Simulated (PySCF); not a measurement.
Species: C2H9FGeSi.
Numbering: `[CH3:1][Si:2]([CH3:3])([F:4])[GeH3:5]` (hydrogens: H6, H7, H8 on C1; H9, H10, H11 on C3; H12, H13, H14 on Ge5)

The closed-shell ground state was solved at several levels (PySCF, density fitting, gas phase). Geometry: PBE0-D3(BJ)/def2-SVP; no solvent, vibrations or thermal averaging. The calculation is non-relativistic and has no spin–orbit coupling, an omission that weighs most on germanium.

| level | basis functions | total energy (Eh) | HOMO (eV) | LUMO (eV) | gap (eV) | dipole (D) |
| --- | --- | --- | --- | --- | --- | --- |
| PBE/pcSseg-1 | 161 | -2547.1328 | -6.71 | -0.51 | 6.20 | 1.94 |
| mPW1PW91/pcSseg-1 | 161 | -2547.9467 | -7.93 | 0.32 | 8.25 | 2.01 |
| KT2/pcSseg-1 | 161 | -2561.5538 | -6.81 | -0.68 | 6.13 | 1.93 |
| B97-D/pcSseg-1 | 161 | -2548.7390 | -6.71 | -0.39 | 6.32 | 1.95 |
| PBE0/def2-SVP | 137 | -2546.9792 | -7.76 | 0.50 | 8.26 | 1.95 |
| BHandHLYP/def2-SVPD | 197 | -2547.4608 | -8.91 | 0.67 | 9.58 | 2.07 |
| LDA/pcSseg-1 | 161 | -2542.1049 | -6.81 | -0.71 | 6.10 | 2.02 |
| wB97X-D/pcSseg-1 | 161 | -2547.8220 | -9.70 | 2.07 | 11.77 | 2.02 |
| B3LYP/def2-SVPD | 197 | -2547.6458 | -7.65 | -0.10 | 7.55 | 2.01 |

Task: What might HF/pcSseg-1 (161 basis functions) give for the same quantities?

Result: Total energy -2544.5094 Eh, HOMO -10.63 eV, LUMO 3.60 eV, gap 14.23 eV, dipole 2.09 D.

Task: Over all these levels, which gives the widest orbital gap and which the narrowest?

Result: HF/pcSseg-1 (Hartree–Fock, all exact exchange) has the widest, 14.23 eV, and LDA/pcSseg-1 (LDA) the narrowest, 6.10 eV. The two share the basis. From the narrowest to the widest the HOMO moves by -3.82 eV and the LUMO by +4.31 eV.

Task: In the pcSseg-1 basis, how does the gap go with the fixed share of exact exchange?

Result: LDA (0 %) 6.10 eV; KT2 (0 %) 6.13 eV; PBE (0 %) 6.20 eV; B97-D (0 %) 6.32 eV; mPW1PW91 (25 %) 8.25 eV; HF (100 %) 14.23 eV. Each rise in the share widens the gap here.

Task: How far do the dipole and the HOMO energy spread over the levels?

Result: The dipole runs from 1.93 to 2.09 D (mean 2.00 D) and the HOMO from -10.63 to -6.71 eV.

Note: B97-D and wB97X-D ran without an empirical dispersion term, which enters the total energy and its gradient alone.

Time and hardware: 10 timed runs behind this (inputs of 14 atoms) needed 15 s to 2.1 min of wall time each (median 33 s), on one thread of Arm Neoverse N1 or Arm Neoverse V2. Of these: HF/pcSseg-1 NMR shielding, 15 s; TDDFT PBE0/def2-SVP, 23 s; LDA/pcSseg-1 NMR shielding, 31 s; KT2/pcSseg-1 NMR shielding, 35 s; PBE/pcSseg-1 NMR shielding, 36 s; TDDFT B3LYP/def2-SVPD, 2.1 min. The times give a sense of scale, and aren't a controlled comparison. The hosts were shared, so the times are rough.
